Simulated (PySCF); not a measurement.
Isomers of C6H14Ge, one conformer each; single-point electronic energies without zero-point terms and without any empirical dispersion term.

All values: PBE0/pcSseg-1 (PySCF, non-relativistic), each on one gas-phase PBE0-D3(BJ)/def2-SVP geometry that isn't relaxed in the solvent. The solvent is an IEF-PCM continuum (Bondi radii, 1.10 Å for H, scaled by 1.2). Only the electrostatic response of the medium enters. Spin–orbit coupling is left out although an atom past zinc is present.

| isomer | relative energy, gas (kcal/mol) | dipole (D) |
| --- | --- | --- |
| `[CH3][Ge]1([CH3])[CH2]CC[CH2]1` | 0.0 | 0.22 |
| `[CH2]1[GeH]([CH3])[CH2]CCC1` | 3.7 | 0.51 |
| `CC[C@H]1CC[CH2][GeH2]1` | 12.7 | 0.63 |
| `C=C(C)[C@@H](C)[CH2][GeH3]` | 32.6 | 1.04 |

How do the relative energies look in chloroform (ε = 4.711)?

| isomer | relative energy, solvent (kcal/mol) | E(solvent) − E(gas) (kcal/mol) | dipole in solvent (D) |
| --- | --- | --- | --- |
| `[CH3][Ge]1([CH3])[CH2]CC[CH2]1` | 0.0 | -0.8 | 0.27 |
| `[CH2]1[GeH]([CH3])[CH2]CCC1` | 3.8 | -0.7 | 0.66 |
| `CC[C@H]1CC[CH2][GeH2]1` | 12.9 | -0.6 | 0.79 |
| `C=C(C)[C@@H](C)[CH2][GeH3]` | 32.1 | -1.3 | 1.32 |

The order is unchanged. Conformers: `[CH3:1][Ge:2]1([CH3:3])[CH2:4][CH2:5][CH2:6][CH2:7]1` with C1–Ge2–C4–C5 -131°, Ge2–C4–C5–C6 38°, C4–C5–C6–C7 -52°, C5–C6–C7–Ge2 37°; `[CH3:1][GeH:2]1[CH2:3][CH2:4][CH2:5][CH2:6][CH2:7]1` with C1–Ge2–C3–C4 -74°, Ge2–C3–C4–C5 -56°, C3–C4–C5–C6 67°, C4–C5–C6–C7 -67°; `[CH3:1][CH2:2][C@H:3]1[CH2:4][CH2:5][CH2:6][GeH2:7]1` with C1–C2–C3–C4 176°, C2–C3–C4–C5 165°, C3–C4–C5–C6 -53°, C4–C5–C6–Ge7 37°, C5–C6–Ge7–C3 -13°; `[CH2:1]=[C:2]([CH3:3])[C@@H:4]([CH3:5])[CH2:6][GeH3:7]` with C1–C2–C4–C5 120°, C2–C4–C6–Ge7 52°. `C=C(C)[C@@H](C)[CH2][GeH3]` gains most from the continuum, and it has the largest gas-phase dipole. The gains span 0.7 kcal/mol, the gas-phase energies 32.6 kcal/mol.

Cost: 8 timed runs behind this (PBE0/pcSseg-1 NMR shielding; inputs of 21 atoms) needed 61 to 97 s of wall time each (median 83 s), on one thread of Arm Neoverse N1 or Intel Xeon at 2.7 GHz. The hosts were shared with other jobs.
